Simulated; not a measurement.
Polarisabilities and homonuclear dispersion coefficients (atomic units). Code: a radial shooting solver on a logarithmic mesh with Libxc functionals. Model: scalar-relativistic Kohn-Sham, LDA (Slater exchange, Perdew-Wang correlation), spin-polarised, spherical densities, finite nucleus; open shells are filled with parallel spins first (spin-orbit coupling, left out, can overturn this in heavy ions); Fermi nuclear charge, rms radius of each element as measured or else 0.836 A^(1/3) + 0.57 fm. Response by self-consistent Sternheimer equations with the Hartree and adiabatic LDA kernel, the relativistic mass of each level held fixed and spin-orbit coupling left out. For heavy and open-shell atoms this level of theory can miss by tens of per cent. "Uncoupled" leaves out the induced potential. Quadrupole and octupole values are given only where no p, d or f shell is open.

| species | configuration | alpha1 (bohr^3) | alpha1, uncoupled | alpha2 (bohr^5) | alpha3 (bohr^7) | C6 | C8 | recommended alpha1 |
|---|---|---|---|---|---|---|---|---|
| Pb3+ | [Xe] 4f14 5d10 6s1 | 8.271 | 14.08 | 23.09 | 138.9 | 47.09 | 705.2 | - |
| Ne | [Ne] | 3.057 | 3.490 | 9.689 | 65.38 | 7.409 | 114.9 | 2.6611 +/- 3e-05 |
| Hf+ | [Xe] 4f14 5d1 6s2 | 48.97 | 90.99 | - | - | 480.7 | - | - |
| Be | [He] 2s2 | 43.78 | 80.52 | 369.7 | 5891 | 263.7 | 13540 | 37.74 +/- 0.03 |
| Sb | [Kr] 4d10 5s2 5p3 | 47.31 | 72.06 | - | - | 519.0 | - | 43 +/- 2 |
| Ga2+ | [Ar] 3d10 4s1 | 8.893 | 12.21 | 23.53 | 138.1 | 27.40 | 451.1 | - |
| Pa | [Rn] 5f2 6d1 7s2 | 153.7 | 380.7 | - | - | 2625 | - | 154 +/- 20 |
| Bh+ | [Rn] 5f14 6d4 7s2 | 31.20 | 60.62 | - | - | 337.1 | - | - |

Recommended values: Schwerdtfeger and Nagle, table of static dipole polarisabilities (2023 update), measured or computed.

Timing: 8 timed runs behind this needed 0.28 to 4.1 s of wall time each (median 2.6 s), on one thread (processor not recorded).
